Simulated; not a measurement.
`CC(F)[SiH3]` + `BO` → `BOC(C)[SiH3]` + H–F  (substitution at a C–F bond)

Calculated with an electronic-structure code (gas phase, PBE0-D4/def2-TZVP geometries, no zero-point term in ΔE). CCSD(T)/CBS adds triple-zeta CCSD(T) − MP2 to the extrapolated MP2 energy (def2 sets, frozen cores). This one scheme is used for every species. DFT in def2-TZVPP. B3LYP here is the variant with VWN-RPA as its local correlation; programs differ in this. One conformer a species, not always the lowest.

CCSD(T)/CBS gives -0.09 eV.

**Question.** Another level gave +0.02 eV. Which?
A. SCS-MP2/def2-TZVPP
B. MP2/def2-TZVPP
C. B3LYP/def2-TZVPP
D. ωB97X-V/def2-TZVPP

**Answer.** D. ωB97X-V 0.02, SCS-MP2/def2-TZVPP -0.07, MP2/def2-TZVPP -0.14, B3LYP 0.09 eV.

Largest T1 diagnostic among the species: 0.014.

In def2-TZVPP, CCSD(T) changes the Hartree–Fock value by −0.21 eV (the triples alone add −0.03 eV) and MP2 changes it by −0.27 eV. The D4 term adds −0.10 eV with B3LYP and −0.06 eV with PBE0; it sums over pairs of atoms, weighted by their polarisabilities, and B3LYP, whose exchange is more repulsive, gets the larger term.

CCSD(T)/CBS has its own doubt, a few kJ/mol and more with outer-core shells, so smaller differences from it don't rank the levels.

Wall-clock times of runs on species here (2 to 14 atoms): PBE0-D4/def2-TZVPP single point (4 runs), 0.15 to 4.3 s each; CCSD(T)/def2-TZVPP single point (4 runs), 0.25 s to 7.9 min each. They ran on 2 to 4 threads of Arm Neoverse V1 or Arm Neoverse V2 (where recorded). Some hosts were shared, and the program was a development build.
